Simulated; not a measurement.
In47+, 2 electrons, occupied as 1s1 2s1 (not the ground configuration).

Method: scalar-relativistic Kohn-Sham, PBEsol, spin-polarised, spherical densities, finite nucleus; open shells are filled with parallel spins first (spin-orbit coupling, left out, can overturn this in heavy ions); Fermi nuclear charge, rms radius 4.6156 fm; computed with a radial shooting solver on a logarithmic mesh with Libxc functionals.

Energy parts (eV):
total: -42009.325
kinetic: 44826.000
electron-nucleus: -87122.091
Hartree: 832.374
exchange-correlation: -545.607

Orbitals (lengths in bohr, moments of r in powers of bohr; r(max) is where P^2 peaks; r(90%) holds 90 % of the orbital's charge):
orbital	occ.	eigenvalue (eV)	r(90%)	<r^2>	<1/r>	r(max)
1s up	1	-33161.57	0.0526	0.001160	52.41	0.01907
2s up	1	-8173.952	0.181	0.01643	12.93	0.1027
2p up	0	-7928.136	0.163	0.01233	12.45	0.08050
3s up	0	-3552.705	0.391	0.08339	5.624	0.2610

The highest occupied level is 2s up at -8174.0 eV. The electron density at the nucleus is 9.12e+04 e/bohr^3 (large components only). The spin density at the nucleus is 91198 e/bohr^3 (1s 80495, 2s 10703).

The calculation behind this needed 0.04 s on one thread (processor not recorded).
